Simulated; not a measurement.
Q: Species: the protactinium ion Pa+. Configuration: [Rn] 5f2 6d1 7p1 (not the ground configuration). All-electron calculation, Dirac Kohn-Sham, PBE, spin-unpolarised, spherical densities, point nucleus; open shells are shared between the two j in proportion to 2j + 1. Program: a radial shooting solver on a logarithmic mesh with Libxc functionals.

Spin-orbit splittings of the eigenvalues, e(l+1/2) - e(l-1/2), with zeta = 2 splitting/(2l+1) and mean radii in bohr:

| shell | occ. | splitting (eV) | zeta (eV) | <r> j=l-1/2 | <r> j=l+1/2 |
|---|---|---|---|---|---|
| 2p | 6 | 3628 | 2418 | 0.04660 | 0.05670 |
| 3p | 6 | 833.4 | 555.6 | 0.1406 | 0.1588 |
| 3d | 10 | 170.0 | 67.98 | 0.1370 | 0.1424 |
| 4p | 6 | 216.0 | 144.0 | 0.3242 | 0.3605 |
| 4d | 10 | ? | ? | 0.3579 | 0.3688 |
| 4f | 14 | 10.26 | 2.933 | 0.3597 | 0.3651 |
| 5p | 6 | 50.24 | 33.49 | 0.7117 | 0.7909 |
| 5d | 10 | 7.404 | 2.962 | 0.8915 | 0.9200 |
| 5f | 2 | 0.7147 | 0.2042 | 1.543 | 1.592 |
| 6p | 6 | 8.200 | 5.466 | 1.693 | 1.922 |
| 6d | 1 | 0.5824 | 0.2330 | 2.883 | 3.016 |
| 7p | 1 | 0.9095 | 0.6063 | 4.640 | 5.183 |

Estimate the 4d splitting.

A: 39.82 eV (zeta = 15.93 eV).

Cost: the calculation behind this took 0.25 s on one thread (processor not recorded).
